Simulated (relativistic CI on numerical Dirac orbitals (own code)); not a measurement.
**What each ingredient does to the levels of Ds48+**

Base calculation: Dirac-Coulomb-Breit CI, KLI orbitals optimised for each configuration, model QED, unscaled Slater integrals.

Configurations in the expansion (outside the closed core [Kr] 4d10): 4f14 5s2, 4f14 5s 5p, 4f14 5s 5d, 4f14 5s 5f, 4f14 5s 5g, 4f14 5p 5d, 4f13 5s2 5p, 4f14 5p2, 4f13 5p3, 4f14 5d2, 4f13 5p 5d2, 4f14 5f2, 4f13 5p 5f2, 4f14 5p 5f, 4f13 5p2 5f. Double excitations out of closed p, d and f shells are left out; levels of such configurations are missing from the list, as are those of other unlisted configurations, and high levels can miss mixing partners.

Variants: (1) QED terms removed; (2) non-relativistic limit. Shifts of the energy above 4f14 5s2 1S_0, in eV, for the lowest level and the first level of each name with at least 55 % of one term (blank where a level changes its place among those of its configuration and J or its character, or is not in the variant):

```
           Level     Base    Δ(1)      Δ(2)
   4f14 5s2 1S_0    0.000   0.000     0.000
4f14 5s 5p 3P°_0   97.451  +1.687   -22.584
4f14 5s 5p 3P°_1  105.203  +1.688   -30.336
   4f14 5p2 3P_0  219.583  +3.381   -55.008
4f14 5s 5p 3P°_2  343.505  +1.736  -268.638
4f14 5s 5p 1P°_1  357.244  +1.739  -262.190
   4f14 5p2 3P_1  458.159  +3.441  -293.584
   4f14 5p2 1D_2  459.718  +3.408          
4f13 5s2 5p 3D_3  464.731  -0.753  +366.072
4f13 5s2 5p 3G_3  498.385  -0.862  +334.180
 4f14 5s 5d 3D_1  512.990  +2.263  -280.380
 4f14 5s 5d 3D_2  516.838  +2.263  -284.228
 4f14 5s 5d 3D_3  555.206  +2.187  -322.597
 4f14 5s 5d 1D_2  561.759  +2.209  -316.971
4f14 5p 5d 3F°_2  616.480  +3.965  -306.456
   4f14 5p2 3P_2  704.883  +3.486          
4f13 5s2 5p 3G_5  710.861  -0.694  +121.704
   4f14 5p2 1S_0  712.391  +3.491  -532.244
4f13 5s2 5p 3F_4  715.185  -0.694          
4f13 5s2 5p 3D_1  742.974  -0.804   +87.829
4f14 5s 5f 3F°_2  756.805  +2.294  -324.762
4f14 5s 5f 3F°_3  757.539  +2.301  -325.495
```

At this charge energies of transitions that change n are usually good to better than 1 %, and those within a shell (Δn = 0) to a few per cent.

Ionisation energy from the two ground configurations alone: base 2331.57 eV; QED terms removed 2333.76 eV.

LS names give the leading component of a level, which can be under half, so a name can repeat, a term be missing and a line seem to break the LS rules.

Time and hardware: 3 timed runs behind this took 0.93 to 1.6 s of wall time each, on one thread of Intel Xeon 6975P-C (Granite Rapids). The hosts were shared, so the times are rough.
